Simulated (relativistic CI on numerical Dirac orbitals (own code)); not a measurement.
# Forbidden lines of Fm⁹⁹⁺

Computed by Dirac equation for one electron, model QED (radiative potential, 1s self-energy scaled to tabulated hydrogen-like ionisation energies) (own radial code, finite nucleus).

Configurations in the expansion: 1s, 2s, 2p, 3s, 3p, 3d, 4s, 4p, 4d, 4f, 5s, 5p, 5d, 5f, 5g, 6s, 6p, 6d. Levels of other configurations are missing.

| λ vac (Å) | Lower | Upper | Type | A (s⁻¹) | log gf |
| --- | --- | --- | --- | --- | --- |
| 0.0790 | 1s 2S_1/2 [1] | 6d 2D_5/2 [30] | E2 | 6.90e+13 | -3.41 |
| 0.0790 | 1s 2S_1/2 [1] | 6d 2D_3/2 [28] | E2 | 9.05e+13 | -3.47 |
| 0.0791 | 1s 2S_1/2 [1] | 6s 2S_1/2 [27] | M1 | 2.81e+13 | -4.28 |
| 0.0799 | 1s 2S_1/2 [1] | 5d 2D_5/2 [22] | E2 | 1.13e+14 | -3.19 |
| 0.0799 | 1s 2S_1/2 [1] | 5d 2D_3/2 [19] | E2 | 1.50e+14 | -3.24 |
| 0.0801 | 1s 2S_1/2 [1] | 5s 2S_1/2 [18] | M1 | 4.82e+13 | -4.03 |
| 0.0815 | 1s 2S_1/2 [1] | 4d 2D_5/2 [15] | E2 | 1.98e+14 | -2.93 |
| 0.0816 | 1s 2S_1/2 [1] | 4d 2D_3/2 [12] | E2 | 2.66e+14 | -2.97 |
| 0.0821 | 1s 2S_1/2 [1] | 4s 2S_1/2 [11] | M1 | 9.26e+13 | -3.73 |
| 0.0852 | 1s 2S_1/2 [1] | 3d 2D_5/2 [9] | E2 | 3.44e+14 | -2.65 |
| 0.0855 | 1s 2S_1/2 [1] | 3d 2D_3/2 [7] | E2 | 4.75e+14 | -2.68 |
| 0.0867 | 1s 2S_1/2 [1] | 3s 2S_1/2 [6] | M1 | 2.05e+14 | -3.34 |
| 0.1043 | 1s 2S_1/2 [1] | 2s 2S_1/2 [3] | M1 | 5.00e+14 | -2.79 |
| 0.3392 | 2p 2P°_1/2 [2] | 5f 2F°_5/2 [21] | E2 | 3.10e+13 | -2.49 |
| 0.3708 | 2p 2P°_1/2 [2] | 4f 2F°_5/2 [14] | E2 | 4.35e+13 | -2.27 |
| 0.4173 | 2p 2P°_3/2 [4] | 5f 2F°_7/2 [24] | E2 | 3.68e+13 | -2.11 |
| 0.4655 | 2p 2P°_3/2 [4] | 4f 2F°_7/2 [16] | E2 | 5.44e+13 | -1.85 |
| 1.1992 | 3d 2D_3/2 [7] | 5g 2G_7/2 [23] | E2 | 1.03e+13 | -1.75 |
| 1.2555 | 3d 2D_5/2 [9] | 5g 2G_9/2 [25] | E2 | 1.10e+13 | -1.59 |

Terms are leading LS components. Brackets give the number of a level in order of energy, since labels repeat. The list gives strong lines, with weight on those to low levels. Levels whose partners in the same complex of configurations lie outside the list can be far off, and so can their lines. Rates are taken at the computed energies, electric ones in the length gauge.

Time and hardware: a run of the calculation behind this took 1.8 s of wall time on one thread (processor not recorded).
